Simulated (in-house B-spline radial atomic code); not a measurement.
Inner levels of einsteinium as electrons are removed. A shift is the extra binding of the orbital against the neutral atom ([Rn] 5f11 7s2). The density at the nucleus is averaged over the nuclear charge. Computed with an all-electron radial atomic-structure program (B-spline basis): Dirac-Hartree-Fock, average of the configuration, finite nuclei.

```csv
ion,configuration,shift of 2p1/2 (eV),shift of 4p3/2 (eV),shift of 5f5/2 (eV),radius of 2p1/2 (bohr),radius of 4p3/2 (bohr),radius of 5f5/2 (bohr),Σ<r²> (bohr²),change of density at nucleus (bohr⁻³)
Es,[Rn] 5f11 7s2,0,0,0,0.04031,0.31813,1.1098,93.708,-
Es+,[Rn] 5f11 7s1,6.4398,6.4277,6.4441,0.04031,0.31813,1.1078,69.075,-121.93
Es2+,[Rn] 5f11,?,?,?,?,?,?,?,?
Es3+,[Rn] 5f10,30.406,30.713,29.678,0.04031,0.31812,1.0625,48.406,-152.95
Es4+,[Rn] 5f9,?,?,?,?,?,?,?,?
Es5+,[Rn] 5f8,68.3,69.306,64.885,0.040311,0.31808,0.99859,41.777,369.07
```

Task: Fill in the row of Es2+.

Result: shift of 2p1/2 (eV): 14.08; shift of 4p3/2 (eV): 14.041; shift of 5f5/2 (eV): 14.074; radius of 2p1/2 (bohr): 0.04031; radius of 4p3/2 (bohr): 0.31812; radius of 5f5/2 (bohr): 1.1044; Σ<r²> (bohr²): 52.822; change of density at nucleus (bohr⁻³): -351.01.

Task: Fill in the row of Es4+.

Result: shift of 2p1/2 (eV): 48.563; shift of 4p3/2 (eV): 49.225; shift of 5f5/2 (eV): 46.69; radius of 2p1/2 (bohr): 0.04031; radius of 4p3/2 (bohr): 0.3181; radius of 5f5/2 (bohr): 1.028; Σ<r²> (bohr²): 44.824; change of density at nucleus (bohr⁻³): 89.58.

Time and hardware: 6 timed runs behind this took 1.6 to 3.4 s of wall time each (median 2.1 s), on one thread (processor not recorded).
